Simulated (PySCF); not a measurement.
This PySCF input asks for the NMR shieldings of `C(C)(C)S[Si@H](O)C#C[SiH3]`, C5H12OSSi2; the geometry comes from GFN2-xTB.

```python
import basis_set_exchange as bse
import numpy as np
from pyscf import gto, dft
from pyscf.prop import nmr

atoms = """
C    -2.213741   -1.365587    0.498518
C    -1.457384   -0.063289    0.294812
C    -2.143719    1.107096    0.978497
S    -1.335392    0.257992   -1.515623
Si    0.455050    1.452949   -1.608822
O     0.830175    1.682395   -3.166640
C     1.727450    0.483866   -0.673642
C     2.471870   -0.224503   -0.031735
Si    3.621403   -1.318147    0.921006
H    -2.288911   -1.590160    1.560861
H    -3.216002   -1.288251    0.082891
H    -1.697956   -2.184280    0.002657
H    -0.431507   -0.169362    0.657541
H    -1.576047    2.024678    0.839545
H    -2.234146    0.913878    2.046230
H    -3.139614    1.249841    0.563903
H     0.270107    2.795881   -1.086049
H     0.660653    1.016293   -3.827564
H     4.102802   -2.362858    0.014822
H     4.727666   -0.498694    1.420206
H     2.858321   -1.902793    2.028113
"""
names = dict.fromkeys(["C", "S", "Si", "O", "H"], "pcSseg-1")
basis = {el: gto.basis.parse(bse.get_basis(n, elements=[el], fmt="nwchem")) for el, n in names.items()}
mol = gto.M(atom=atoms, basis=basis, charge=0, verbose=0)
mf = dft.RKS(mol, xc="PBE0")
mf.grids.level = 2
mf.grids.alignment = dft.numint.BLKSIZE   # the property module wants whole blocks of grid points
mf.conv_tol = 1e-9
mf.kernel()

calc = nmr.RKS(mf)   # GIAO
C = mf.mo_coeff
Co = C[:, mf.mo_occ > 0]
resp = mf.gen_response(singlet=True, hermi=2)
def vind(x):   # induced exchange potential for any number of trial vectors
    d = np.einsum("pi,xij,qj->xpq", C, 2 * x.reshape(-1, C.shape[1], Co.shape[1]), Co, optimize=True)
    return np.einsum("xpq,pi,qj->xij", resp(d - d.transpose(0, 2, 1)), C, Co, optimize=True).ravel()
mo1, _ = nmr.rhf.solve_mo1(calc, with_cphf=vind)
sigma = calc.kernel(mo1)
for i, s in enumerate(sigma):   # ppm
    w = np.linalg.eigvalsh((s + s.T) / 2)
    print("%2d %-2s iso %8.1f  s11 %8.1f  s22 %8.1f  s33 %8.1f" % (i, mol.atom_pure_symbol(i), w.mean(), *w))
```

Question: What does it print?

Answer: 
```
 0 C  iso    159.2  s11    137.9  s22    153.2  s33    186.3
 1 C  iso    145.9  s11    128.1  s22    142.1  s33    167.4
 2 C  iso    156.5  s11    136.2  s22    149.5  s33    183.8
 3 S  iso    557.1  s11    419.7  s22    478.5  s33    773.2
 4 Si iso    380.4  s11    343.9  s22    371.3  s33    425.9
 5 O  iso    299.6  s11    289.5  s22    296.8  s33    312.3
 6 C  iso     65.2  s11    -38.4  s22    -30.8  s33    264.9
 7 C  iso     76.0  s11    -16.6  s22     -7.3  s33    251.9
 8 Si iso    448.4  s11    441.0  s22    444.7  s33    459.5
 9 H  iso     30.4  s11     26.1  s22     27.2  s33     37.7
10 H  iso     30.4  s11     26.7  s22     28.5  s33     36.0
11 H  iso     30.1  s11     25.4  s22     28.6  s33     36.3
12 H  iso     28.5  s11     23.6  s22     27.8  s33     34.0
13 H  iso     30.3  s11     25.3  s22     29.8  s33     35.8
14 H  iso     30.4  s11     26.0  s22     27.3  s33     38.0
15 H  iso     30.3  s11     27.1  s22     28.3  s33     35.6
16 H  iso     26.4  s11     22.8  s22     24.7  s33     31.6
17 H  iso     29.9  s11     21.9  s22     25.5  s33     42.2
18 H  iso     27.5  s11     23.9  s22     25.9  s33     32.5
19 H  iso     27.5  s11     23.9  s22     25.7  s33     32.8
20 H  iso     27.5  s11     23.6  s22     26.8  s33     31.9
```

These numbers come from an equivalent density-fitted implementation of the same equations, which agrees with the script to about 0.01 ppm for H and up to a few tenths of a ppm for heavy atoms, so last digits may differ.

Question: Turn these shieldings into chemical shifts. Referencing at the same level of theory: $^{13}$C (σ = 186.93 ppm), $^{29}$Si (σ = 349.16 ppm), $^{1}$H (σ = 31.72 ppm) against TMS; CS2 for $^{33}$S (σ = 503.73 ppm); $^{17}$O (σ = 336.08 ppm) vs H2O.

Answer: Averaging equivalent atoms: C 6: 121.7; C 7: 111.0; C 1: 41.0; C 2: 30.4; C 0: 27.8; S 3: -53; Si 4: -31.2; Si 8: -99.2; O 5: 36.5; H 16: 5.34; H 18/19/20: 4.25; H 12: 3.25; H 17: 1.83; H 9/10/11: 1.42; H 13/14/15: 1.36 ppm. Experimental scales use liquid or dissolved standards, which lie at an offset from isolated H2O (liquid H2O: subtract about 36 ppm).

Size and cost of the density-fitted run: 234 basis functions, 120 s wall time on 1 thread of an Arm Neoverse N1, shared host; peak memory 1.1 GiB.
